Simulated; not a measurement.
Compare A (`O=Cc1ccc[nH]1`) with its isomer B (`Oc1cccnc1`).

Gas-phase electronic energies from the program, PBE0-D4/def2-TZVP geometries. CBS: MP2 limit from def2 TZ/QZ plus the TZ coupled-cluster correction, frozen cores. Functionals use def2-TZVPP. B3LYP here is the variant with VWN-RPA as its local correlation; programs differ in this. Each species was taken in one conformer, which may not be the lowest.

Which isomer does CCSD(T)/CBS put lower? Give the gap. (An estimate is asked.)

The program gave: B, by 0.9 kcal/mol.

Give E(B) − E(A) in kcal/mol with B3LYP-D4, HF/def2-TZVPP, B3LYP, r2SCAN-D4, PBE0-D4, ωB97M-V, CCSD(T)/def2-SVP. (An estimate is asked.)

Computed: B3LYP-D4 -0.4, HF/def2-TZVPP -2.1, B3LYP 0.1, r2SCAN-D4 0.5, PBE0-D4 0.4, ωB97M-V -0.3, CCSD(T)/def2-SVP 1.9. The order is the other way round with B3LYP, r2SCAN-D4, PBE0-D4, CCSD(T)/def2-SVP.

Does the order hold for the free energy at 298.15 K (harmonic terms from PBE0-D4)? (An estimate is asked.)

The calculation gave: Too close to call: G(B) − G(A) = -0.3 kcal/mol, for one conformer each.

Largest T1 diagnostic: 0.014.

From BLYP to BHLYP (50 % exact exchange), in def2-TZVPP and without D4, E(B) − E(A) moves by −2.6 kcal/mol. At CCSD(T), def2-SVP lies +2.8 kcal/mol from the extrapolated value and def2-TZVPP −0.0 kcal/mol.

Wall-clock times of runs on species here (12 atoms): PBE0-D4/def2-TZVPP single point (2 runs), 3.5 to 4.1 s each on 2 to 4 threads, plus one NVIDIA H100 GPU for one of the runs; PBE0-D4/def2-TZVP vibrational analysis (2 runs), 2 to 4.6 min each on 2 to 4 threads, plus one NVIDIA H100 GPU for one of the runs. They ran on AMD EPYC 7R13 or Intel Xeon. The hosts and some GPUs were shared, and the program was a development build.
